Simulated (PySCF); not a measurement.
# Structure from 2D NMR

Compound of formula C$_{6}$H$_{8}$NP. Correlations simulated from computed shifts and the bond graph:

HSQC (one-bond C–H):
```csv
δH,δC
9.54,159.3
8.00,146.1
2.71,22.4
2.58,23.3
```

HMBC (two and three bonds, from the bond graph):
```csv
δH,δC
9.54,"146.1, 133.6, 23.3"
8.00,"187.0, 159.3, 133.6, 23.3, 22.4"
2.71,"187.0, 146.1"
2.58,"159.3, 146.1, 133.6"
```

Carbons without hydrogens: δ 187.0, 133.6.

Theory: GFN2-xTB geometry, shielding tensors at PBE0/pcSseg-1 (GIAO), in PySCF 2.14.0 with density-fitted response routines (one computed conformer, relativity neglected, equivalent nuclei averaged, no solvent).

References, each an isolated molecule treated in the same way: 1H, 13C vs TMS.

Exchangeable hydrogens are left out of these lists.

Q: Work out the connectivity.

A: `Cc1cnpc(C)c1`.

Structure with atom numbers: `[CH3:1][c:2]1[cH:3][n:4][p:5][c:6]([CH3:7])[cH:8]1`. Hydrogens are named by the atom that carries them.

1. δC 187.0 is C6, a substituted aromatic carbon.
2. δC 159.3 is C3, an aromatic CH next to a ring nitrogen (δH 9.54).
3. δC 146.1 is C8, an aromatic CH (δH 8.00).
4. δC 133.6 is C2, a substituted aromatic carbon.
5. δC 23.3 is C1, a methyl carbon on an aromatic ring (δH 2.58).
6. δC 22.4 is C7, a methyl carbon on an aromatic ring (δH 2.71).
7. HMBC from δH 9.54 reaches the proton-free carbon C2.
8. HMBC from δH 8.00 reaches the proton-free carbons C6, C2.
9. HMBC from δH 2.71 reaches the proton-free carbon C6.
10. HMBC from δH 2.58 reaches the proton-free carbon C2.

The shifts were computed for this structure.

Shifts are as computed. Against solution values, carbons near 30 ppm lie about +3 ppm off and those near 130 ppm about +5 ppm. Of 1211 compounds with measured shifts, 218 miss one by over three times the rms of a fit or turn the order of signals round; such compounds aren't used in these exercises.

The PBE0/pcSseg-1 NMR shielding run behind this (16 atoms in its input) took 29 s (wall time) on one thread (processor not recorded).
